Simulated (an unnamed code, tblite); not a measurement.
Removing and adding an electron: ZrCp2(ox) (C₁₂H₁₀O₄Zr). Total charge 0; singlet. Geometry: PBE-D4/def2-SVP. The unnamed code, gas phase; energy differences of separate SCF runs; the oxidised species was run as a doublet alone; the reduced species was run as a doublet alone.

```xyz
27

Zr   -0.045   -0.017   -0.014
C     1.398    2.063    0.179
C     0.074    2.449    0.539
C    -0.748    2.347   -0.627
C     0.062    1.885   -1.698
C     1.388    1.692   -1.200
H     2.270    2.050    0.844
H    -0.259    2.778    1.533
H    -1.824    2.554   -0.673
H    -0.280    1.670   -2.718
H     2.252    1.348   -1.785
C     2.126   -1.070    0.756
C     1.390   -2.105    0.109
C     0.225   -2.373    0.887
C     0.242   -1.510    2.019
C     1.411   -0.697    1.939
H     3.077   -0.643    0.414
H     1.655   -2.594   -0.838
H    -0.563   -3.095    0.638
H    -0.532   -1.455    2.795
H     1.718    0.064    2.667
O    -2.020   -0.117    0.511
C    -2.922   -0.669   -0.319
O    -4.104   -0.792   -0.109
C    -2.233   -1.161   -1.657
O    -2.850   -1.666   -2.563
O    -0.908   -0.936   -1.626
```

In the def2 sets Zr takes a core potential; there is no spin–orbit coupling. The xTB rows come from tblite. Single mean-field runs in def2-TZVP are fitted with def2-universal-jkfit. HOMO above LUMO, or a gap near zero within one spin, warns that the state may not be the lowest or that an electron is smeared out.

Problem. Estimate orbital energies and vertical ionisation energies and electron affinities at: GFN1-xTB; GFN2-xTB; PBE-D4/def2-TZVP; PBE0-D4/def2-TZVP; ωB97M-V/def2-TZVP.

Solution. 
| level | −HOMO (eV) | vertical IE (eV) | −LUMO (eV) | vertical EA (eV) | HOMO–LUMO gap (eV) | IE − EA (eV) | remarks |
| --- | --- | --- | --- | --- | --- | --- | --- |
| GFN1-xTB | 11.59 | 13.85 | 9.73 | 7.14 | 1.86 | 6.71 | – |
| GFN2-xTB | 10.35 | 12.78 | 8.21 | 5.68 | 2.14 | 7.10 | – |
| PBE-D4/def2-TZVP | 5.87 | 8.32 | 3.29 | 1.16 | 2.58 | 7.16 | HOMO above zero (-1 doublet), gap within one spin near zero (+1 doublet) |
| PBE0-D4/def2-TZVP | 7.26 | 8.82 | 2.50 | 1.24 | 4.76 | 7.58 | HOMO above zero (-1 doublet) |
| ωB97M-V/def2-TZVP | 9.43 | 9.17 | 0.56 | 1.21 | 8.87 | 7.97 | – |

Relaxing the reduced species (PBE-D4/def2-SVP) changes its energy by -0.27 eV at PBE-D4/def2-TZVP, so the adiabatic electron affinity to this nearest minimum is 1.42 eV. At PBE0-D4/def2-TZVP it is 1.47 eV. The highest occupied level of the relaxed charge -1 doublet lies above zero (up to 0.59 eV). By energy differences its removal costs 1.42 eV (each at its own geometry, to the charge 0 singlet, at PBE-D4/def2-TZVP); self-interaction error and the lack of diffuse functions both raise the level.     A HOMO above zero means that the electron is unbound at that level or that self-interaction error raises the level; the energy of removing that electron tells which. Raw xTB energy differences between charge states are shifted by several eV; the methods need an empirical correction for them. Sets without diffuse functions give affinities that are too small.

Wall-clock times with 27 atoms in the input: PBE0-D4/def2-TZVP single point in the unnamed code (3 runs), 3.9 to 7 s each on one NVIDIA H100 GPU, with 2 threads; PBE-D4/def2-TZVP single point in the unnamed code (4 runs), 3.4 to 6.5 s each on one NVIDIA H100 GPU, with 2 threads; wB97M-V/def2-TZVP single point in the unnamed code (3 runs), 5.5 to 13 s each on one NVIDIA H100 GPU, with 2 threads. They ran on 2 threads of AMD EPYC 7R13, plus one NVIDIA H100 GPU. Each time covers all that its run computed. The hosts and some GPUs were shared, so the times are rough. The unnamed code was a development build.
